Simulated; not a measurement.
One change: `N[Si@H](F)O[Si@@H](N)O` becomes `CBO[SiH](N)F`.

PBE0-D4/def2-TZVP geometries, multiplicity 1. Each molecule was computed in one conformer, which needn't be the lowest.

| property | `N[Si@H](F)O[Si@@H](N)O` |
| --- | --- |
| HOMO–LUMO gap (PBE/def2-TZVPP) / eV | 6.26 |
| size of the dipole moment (PBE/def2-TZVPP) / D | 1.24 |
| LUMO energy (ωB97M-V/def2-TZVPP) / eV | 2.28 |
| HOMO–LUMO gap (B3LYP/def2-TZVPP) / eV | 7.97 |
| size of the dipole moment (ωB97M-V/def2-TZVPP) / D | 1.28 |
| HOMO energy (PBE0/def2-TZVPP) / eV | -7.66 |

Q: What does the change do to each property? (Best estimate.)

A: the program gave:
| property | `CBO[SiH](N)F` | shift |
| --- | --- | --- |
| HOMO–LUMO gap (PBE/def2-TZVPP) / eV | 5.57 | -0.69 |
| size of the dipole moment (PBE/def2-TZVPP) / D | 1.86 | 0.62 |
| LUMO energy (ωB97M-V/def2-TZVPP) / eV | 1.86 | -0.42 |
| HOMO–LUMO gap (B3LYP/def2-TZVPP) / eV | 7.58 | -0.39 |
| size of the dipole moment (ωB97M-V/def2-TZVPP) / D | 1.81 | 0.53 |
| HOMO energy (PBE0/def2-TZVPP) / eV | -8.14 | -0.48 |

With PBE0 the HOMO falls by 0.48 eV and the LUMO falls by 0.95 eV, so the gap narrows by about 0.47 eV. PBE moves the HOMO by -0.45 eV and ωB97M-V by -0.50 eV. Dipoles are sizes alone; their direction can turn.

B3LYP here is the variant with VWN-RPA as its local correlation; programs differ in this.

Positive LUMOs are unbound, so they and the gaps depend on the basis.

Wall-clock times of runs on species here (13 to 14 atoms): PBE0-D4/def2-TZVPP single point (2 runs), 2.2 to 9 s each; wB97M-V/def2-TZVPP single point (2 runs), 3.1 to 12 s each; PBE0-D4/def2-TZVP relaxation (2 runs), 32 to 55 s each. They ran on one NVIDIA H100 GPU, with 2 threads of AMD EPYC 7R13. The hosts and some GPUs were shared, and the program was a development build.
